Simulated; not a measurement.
Two structures, one formula

The two ends of one reaction step of CH₇FOSi, singlet (PBE0-D4/def2-TZVP).

A:

| atom | x (Å) | y (Å) | z (Å) |
| --- | --- | --- | --- |
| Si1 | -1.2670 | 0.3222 | 0.8646 |
| F2 | -0.4432 | 1.6927 | 0.8511 |
| O3 | -0.8221 | -0.6391 | -0.3633 |
| C4 | 0.4102 | -1.3223 | -0.4617 |
| H5 | -2.6913 | 0.6451 | 0.6620 |
| H6 | -0.9662 | -0.3189 | 2.1680 |
| H7 | 1.5081 | 2.0983 | -0.8686 |
| H8 | 2.0676 | 2.0549 | -1.3616 |
| H9 | 0.2737 | -2.1811 | -1.1202 |
| H10 | 0.7521 | -1.6820 | 0.5155 |
| H11 | 1.1780 | -0.6697 | -0.8856 |

B:

```xyz
11
angstrom
Si -1.1072 0.8769 0.0792
F 2.4932 1.0207 -0.0816
O -0.7495 -0.5421 -0.6394
C 0.1543 -1.5022 -0.1265
H -2.2440 1.4723 -0.6544
H -1.4097 0.7030 1.5247
H 1.6574 1.4249 -0.1040
H 0.0395 1.8459 -0.0021
H 0.0332 -2.4186 -0.7050
H -0.0556 -1.7232 0.9259
H 1.1881 -1.1577 -0.2170
```

Program: an electronic-structure code. Basis: def2-TZVPP. Cores are frozen in the correlated methods. B3LYP uses VWN-RPA correlation.

Which structure is lower at CCSD(T), and by how much? (Judge from chemistry; the value comes from the calculation.)

By the calculation: A, by 30.23 kcal/mol (electronic energy, against the other). By their contacts, A is a complex of CH₅FOSi ([CH3][O][SiH2][F]) + H₂ and B is a complex of CH₆OSi ([CH3][O][SiH3]) + HF.

All methods give the same order:

```
      method  E(B) − E(A) (kcal/mol)
       SPW92                   26.30
      PBE-D4                   27.78
     BLYP-D4                   30.16
   r2SCAN-D4                   31.20
      B97M-V                   30.73
     PBE0-D4                   28.16
    B3LYP-D4                   30.29
  r2SCAN0-D4                   30.74
    BHLYP-D4                   31.09
CAM-B3LYP-D4                   30.82
     wB97X-V                   30.37
     wB97M-V                   30.73
      B2PLYP                   30.98
    PBE-QIDH                   29.72
  RPA on PBE                   30.26
          HF                   32.47
         MP2                   31.29
        CCSD                   30.26
     CCSD(T)                   30.23
```

T1 diagnostic: at most 0.012.

Labels in which every atom is bracketed show which atoms are joined, not bond orders.

For scale, one of the runs: CCSD(T)/def2-TZVPP, 233 basis functions, launched by `dft run in.yaml --threads 4 --pin off --events-out ev --progress --plain --max-ram 9574MiB`. Hardware: 4 CPU threads of an Arm Neoverse V1, shared host. Wall time 92 s; peak host memory 4.2 GiB.
